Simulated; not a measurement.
Gas-phase electronic energies from the program, PBE0-D4/def2-TZVP geometries. CBS: MP2 limit from def2 TZ/QZ plus the TZ coupled-cluster correction, frozen cores. This one scheme is used for every species. DFT in def2-TZVPP. For Br outer-core shells are correlated without core-valence functions, which leaves a few kJ/mol of doubt a bond. Scalar relativity is left out up to krypton. Each species was taken in one conformer, which may not be the lowest.

Reaction (ligand exchange at a Zn–N bond): `C[N](C)[Zn][Br]` + CH₃SH → `C[S][Zn][Br]` + dimethylamine

```
           level  ΔE (kJ/mol)
          PBE-D4        -80.4
         BLYP-D4        -76.2
         ωB97M-V        -80.7
CCSD(T)/def2-SVP        -70.4
```

Question: What does CCSD(T)/CBS give? (Estimate.)

Answer: Computed: -80.5 kJ/mol. The listed levels differ from it by 0.1, 4.3, -0.2, 10.1 kJ/mol.

Largest T1 diagnostic among the species: 0.013.

Leaving LDA and LC-ωPBE aside and taking each functional with its dispersion term where it has one, the values, not all of them listed here, spread over 9.2 kJ/mol, from BHLYP-D4 to CAM-B3LYP-D4. LDA lies +9.4 kJ/mol from PBE without D4. At CCSD(T), def2-SVP lies +10.2 kJ/mol from the extrapolated value and def2-TZVPP +8.6 kJ/mol. From r2SCAN to r2SCAN0 (25 % exact exchange), in def2-TZVPP and without D4, ΔE moves by −4.1 kJ/mol.

Wall-clock times of runs on species here (6 to 11 atoms): CCSD(T)/def2-SVP single point (2 runs), 0.2 to 1.4 s each on 2 to 4 threads; PBE0-D4/def2-TZVP vibrational analysis (4 runs), 7.5 s to 6.3 min each on 2 to 4 threads, plus one NVIDIA H100 GPU for one of the runs. They ran on Intel Xeon 6975P-C or Intel Xeon Platinum 8581C (where recorded). Some hosts and some GPUs were shared, so the times are rough. The program was a development build.
